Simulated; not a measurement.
Effect of the nuclear size on the nobelium ion No2+, [Rn] 5f14. All-electron calculation, Dirac Kohn-Sham, LDA (Slater exchange, Perdew-Wang correlation), spin-unpolarised, spherical densities, finite nucleus; Fermi nuclear charge, rms radius 5.9 fm. Program: a radial shooting solver on a logarithmic mesh with Libxc functionals. The rms radius is varied about that value; shifts are against it.

rms radius (fm)  total energy shift (eV)  density at nucleus (e/bohr^3)  1s1/2 shift (meV)  2s1/2 shift (meV)  5p1/2 shift (meV)  6s1/2 shift (meV)  6p1/2 shift (meV)  5f7/2 shift (meV)  7s1/2 (empty) shift (meV)
5.0613                              -258                      1.612e+07             -96400             -18200              -39.0              -68.5              -6.42               3.82                      -9.02
5.6217                             -86.6                      1.494e+07             -32400              -6110              -13.1              -23.0              -2.16               1.28                      -3.03
5.8989                                 0                      1.443e+07              0.000              0.000              0.000              0.000              0.000              0.000                      0.000
6.0877                              59.7                       1.41e+07              22300               4200               9.05               15.8               1.49             -0.883                       2.08
7.2438                               436                      1.242e+07             163000              30700               66.4                115               10.9              -6.46                       15.2

Slopes of the eigenvalues against <r^2> in GHz/fm^2, as finite differences over the two radii next to the reference (eigenvalue slopes, not the field-shift constants of lines): 1s1/2 2420000, 2s1/2 457000, 5p1/2 982, 6s1/2 1720, 6p1/2 162, 5f7/2 -96.0, 7s1/2 (empty) 226.

Time and hardware: 5 timed runs behind this took 0.2 s of wall time each, on one thread (processor not recorded).
